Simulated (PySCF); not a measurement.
Input of a run (PBE0-D3(BJ)/def2-SVP geometry optimisation, gas phase (PySCF 2.14.0)), started from a GFN2-xTB structure with every atom displaced at random (by about 0.01 Å):
```
{"job": {"xc": "PBE0", "basis": "def2-SVP", "d3": "d3bj", "grid": 1, "shake": 0.01, "kind": "geom"}, "charge": 0, "multiplicity": 1}
F     -2.410090     2.242330    -1.023310
Ga    -1.147870     1.172730    -0.512250
C      0.792220     1.460690    -0.084350
C      1.290550     0.266720     0.262940
C      0.412250    -1.013040     0.295060
C     -1.046750    -0.854510    -0.122780
H      1.449890     2.338410    -0.086790
H      2.302070     0.093610     0.554520
H      0.475400    -1.376270     1.350260
H      0.924580    -1.738300    -0.317550
H     -1.740300    -1.169320     0.675880
H     -1.262260    -1.451320    -1.000650
```

Output (energies in Eh, forces in Eh/bohr):
```
step   0  E = -2179.78042818  max force = 0.040822
step   1  E = -2179.78136239  max force = 0.029589
step   2  E = -2179.78562405  max force = 0.013330
step   3  E = -2179.78694162  max force = 0.009857
step   4  E = -2179.78744984  max force = 0.003583
step   5  E = -2179.78749623  max force = 0.000766
step   6  E = -2179.78751067  max force = 0.000442
optimisation converged
```

Problem. Summarise the run.

Solution. The energy falls by 18.6 kJ/mol over 7 energy and gradient evaluations, the largest force component goes from 0.0408 to 4.4e-04 Eh/bohr, and the atoms move by 0.053 Å rms after alignment. The bond that changes most is Ga2–C6 (ends: gallium bonded to 2 C and F; ring CH2 carbon), which shortens by 0.098 Å. Bonds longer at the end by more than 0.005 Å: 6 of 12; shorter: 5. Among the angles that change most is C3–Ga2–C6, from 93.1° to 96.5°. The energy never rose by more than 1e-6 Eh on the way. The first step brought 13 % of the lowering.

Problem. What are the final bond lengths?

Solution. F1–Ga2 1.755 Å, Ga2–C3 1.933 Å, C3=C4 1.347 Å, C4–C5 1.517 Å, C5–C6 1.537 Å, Ga2–C6 1.968 Å, C3–H7 1.092 Å, C4–H8 1.100 Å, C5–H9 1.105 Å, C5–H10 1.105 Å, C6–H11 1.099 Å, C6–H12 1.101 Å. Numbering counts from 1 in the input's order; the species is `[F][Ga]1[CH]=CC[CH2]1`.

The run used 132 basis functions and 51 SCF cycles in all.

Not checked by PBE0-D3(BJ)/def2-SVP frequencies.

Cost: the PBE0-D3(BJ)/def2-SVP geometry optimisation behind this (12 atoms in its input) took 80 s on one thread of Arm Neoverse V1, with a peak memory of 0.51 GiB. The host was shared with other jobs.
